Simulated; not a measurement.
Polarisability of the mendelevium ion Md+, [Rn] 5f13 7s1, at imaginary frequency. Calculated with a radial shooting solver on a logarithmic mesh with Libxc functionals: scalar-relativistic Kohn-Sham, LDA (Slater exchange, Perdew-Wang correlation), spin-unpolarised, spherical densities, finite nucleus; Fermi nuclear charge, rms radius 5.89 fm (estimated from 0.836 A^(1/3) + 0.57 fm). Response by self-consistent Sternheimer equations with the Hartree and adiabatic LDA kernel, the relativistic mass of each level held fixed and spin-orbit coupling left out.

| w (hartree) | alpha1(iw) (bohr^3) |
|---|---|
| 0.00266 | 42.95 |
| 0.0143 | 42.74 |
| 0.0360 | 41.63 |
| 0.0697 | 38.45 |
| 0.118 | 32.51 |
| 0.186 | 24.92 |
| 0.280 | 17.86 |
| 0.413 | 12.57 |
| 0.605 | 8.938 |
| 0.892 | 6.356 |
| 1.35 | 4.331 |
| 2.12 | 2.673 |
| 3.59 | 1.396 |
| 6.94 | 0.5451 |
| 17.5 | 0.1221 |

Static values: alpha1 = 42.96 bohr^3 (6.366 angstrom^3; uncoupled 71.42). C6 = 360.0, triple-dipole C9 = 10100 atomic units. One-pole (London) frequency 4 C6 / (3 alpha1^2) = 0.260 hartree, against 0.366 for minus the highest occupied eigenvalue.

Cost: the run behind this needed 0.89 s of wall time on one thread (processor not recorded).
